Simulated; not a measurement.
Removal energies from the livermorium ion Lv2+, [Rn] 5f14 6d10 7s2 7p2, by Delta-SCF beside the eigenvalue of the level emptied. Method: scalar-relativistic Kohn-Sham, LDA (Slater exchange, Perdew-Wang correlation), spin-polarised, spherical densities, finite nucleus; Fermi nuclear charge, rms radius of each element as measured or else 0.836 A^(1/3) + 0.57 fm; computed with a radial shooting solver on a logarithmic mesh with Libxc functionals. Open shells are filled with parallel spins first.

7p: final configuration [Rn] 5f14 6d10 7s2 7p1; Delta-SCF (eV) 24.507; -eigenvalue (eV) 20.520
7s: final configuration [Rn] 5f14 6d10 7s1 7p2; Delta-SCF (eV) 42.791; -eigenvalue (eV) 37.633
6d: final configuration [Rn] 5f14 6d9 7s2 7p2; Delta-SCF (eV) 49.853; -eigenvalue (eV) 43.305
6p: final configuration [Hg] 5f14 6p5 6d10 7s2 7p2; Delta-SCF (eV) 119.34; -eigenvalue (eV) 111.66

Cost: 5 timed runs behind this took 0.4 to 0.41 s of wall time each (median 0.41 s), on one thread (processor not recorded).
